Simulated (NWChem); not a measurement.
CH$_{3}$NO$_{2}$Si; SMILES O[Si@H]1N=CO1

```xyz
8

O     -0.0312    -1.8573    -0.4369
Si     0.0261    -0.4549     0.4034
N      1.1247     0.8500    -0.0770
C      0.0329     1.4965    -0.2753
O     -1.1151     0.7878    -0.0813
H      0.1283    -1.8311    -1.3860
H     -0.0930    -0.8130     1.8278
H     -0.0824     2.5519    -0.5703
```
Atoms are numbered in this order, from 1.

All runs: NWChem. Geometry: optimised at PBE0/def2-SVP. B3LYP is NWChem's, with the RPA form of VWN correlation. Atomic charges in e: unrestrained fits to the electrostatic potential beside Mulliken populations; buried atoms are poorly determined by the fit.

Question: What does the run give for B3LYP/def2-SVP? Quantities: ESP O1; Mulliken O1; ESP Si2; Mulliken Si2; ESP N3; Mulliken N3; ESP C4; Mulliken C4; ESP O5; Mulliken O5; relative RMS misfit of the potential (%).

Answer: 
```json
{
  "ESP O1": "-0.71",
  "Mulliken O1": "-0.36",
  "ESP Si2": "1.23",
  "Mulliken Si2": "0.74",
  "ESP N3": "-0.79",
  "Mulliken N3": "-0.35",
  "ESP C4": "0.56",
  "Mulliken C4": "0.25",
  "ESP O5": "-0.60",
  "Mulliken O5": "-0.42",
  "relative RMS misfit of the potential (%)": "20"
}
```
